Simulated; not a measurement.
Reactions of C₄H₁₀Cd (`C[CH2][Cd][CH2]C`).

Gas-phase electronic energies from the program, PBE0-D4/def2-TZVP geometries. CCSD(T)/CBS adds triple-zeta CCSD(T) − MP2 to the extrapolated MP2 energy (def2 sets, frozen cores). DFT in def2-TZVPP. Elements past krypton have def2 core potentials. For Cd, Ge, Mg outer-core shells are correlated without core-valence functions, which leaves a few kJ/mol of doubt a bond. Scalar relativity is left out up to krypton. Each species was taken in one conformer, which may not be the lowest.

| reaction | PBE0-D4 (kcal/mol) | HF/CBS(def2) (kcal/mol) | CCSD(T)/CBS(def2) (kcal/mol) |
| --- | --- | --- | --- |
| `C[CH2][Cd][CH2]C` + `CNCS` → `CNCSC` + `C[CH2][Cd][CH3]` | -5.8 | -4.5 | -5.3 |
| `C[CH2][Cd][CH2]C` + `O[BH][GeH3]` → `C[CH2][Cd][OH]` + `CC[BH][GeH3]` | 19.9 | 18.5 | 18.9 |
| `C[CH2][Cd][CH2]C` + `C[O][Mg][OH]` → `C[O][Mg][O]C` + `C[CH2][Cd][CH3]` | 8.8 | 5.2 | 9.6 |
| `C[CH2][Cd][CH2]C` + `[NH]1[AlH][SiH2]1` → `C[N]1[AlH][SiH2]1` + `C[CH2][Cd][CH3]` | 2.4 | 2.8 | 3.4 |
| `C[CH2][Cd][CH2]C` + `[CH3][GeH]([SH])[Cl]` → `C[S][GeH]([CH3])[Cl]` + `C[CH2][Cd][CH3]` | -0.4 | 0.1 | -0.4 |

Largest T1 diagnostic: 0.015, for `[NH]1[AlH][SiH2]1`.

Wall times of runs on species here: PBE0-D4/def2-TZVP vibrational analysis (11 runs), 33 s to 3.1 min each. They ran on 2 to 4 threads of various AMD EPYC, Arm Neoverse and Intel Xeon processors (where recorded), plus one NVIDIA H100 GPU for 3 of the runs. Some shared hosts and GPUs; development build.
